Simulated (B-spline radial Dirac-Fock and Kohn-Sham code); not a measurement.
Model: Dirac-Fock energy differences between relaxed states, corrected for Breit and QED terms. Program: a radial B-spline solver. Correlation energy is missing from these numbers.

**Question.** Identify the element and charge state from the binding energies below (tabulated ground configuration; the least bound level is included).

| level | binding energy (eV) |
| --- | --- |
| L3 | 24531.9 |
| N2 | 2388.6 |
| N3 | 1826.6 |
| O4 | 312.4 |
| O6 | 117.7 |
| O7 | 113.7 |
| P4,5 | 72.53 |

**Answer.** Bh⁶⁺: Z = 107 with 101 electrons, [Rn] 5f14 6d1.

**Question.** An atom or ion in its tabulated ground configuration has these computed binding energies (the last is its least bound level). Which is it?

```tsv
level	binding energy (eV)
M4	4962.6
N1	2403.3
N4	1630.9
N5	1576.1
N6	1196.6
N7	1182.0
O4,5	746.0
```

**Answer.** Cm²⁷⁺: Z = 96 with 69 electrons, [Xe] 4f14 5d1.

**Question.** An atom or ion in its tabulated ground configuration has these computed binding energies (the last is its least bound level). Which is it?

| level | binding energy (eV) |
| --- | --- |
| K | 47494.4 |
| L1 | 11398.2 |
| L2,3 | 10906.7 |

**Answer.** Pr⁵⁴⁺: Z = 59 with 5 electrons, [He] 2s2 2p1. The hydrogen-like estimate √(E/Ry) = 59.1 for the K level lies 0.1 above Z (screening lowers it, relativity raises it); the outermost level, at 10906.7 eV, fixes the charge.

**Question.** Identify the element and charge state from the binding energies below (tabulated ground configuration; the least bound level is included).

| level | binding energy (eV) |
| --- | --- |
| 1s | 128647.1 |
| 3s | 6760.5 |
| 3p3/2 | 5261.5 |
| 4s | 2099.1 |
| 4d3/2 | 1330.8 |
| 4f5/2 | 894.7 |
| 5d | 494.9 |

**Answer.** Cm¹⁹⁺: Z = 96 with 77 electrons, [Xe] 4f14 5d9. The hydrogen-like estimate √(E/Ry) = 97.2 for the K level lies 1.2 above Z (screening lowers it, relativity raises it); the outermost level, at 494.9 eV, fixes the charge.
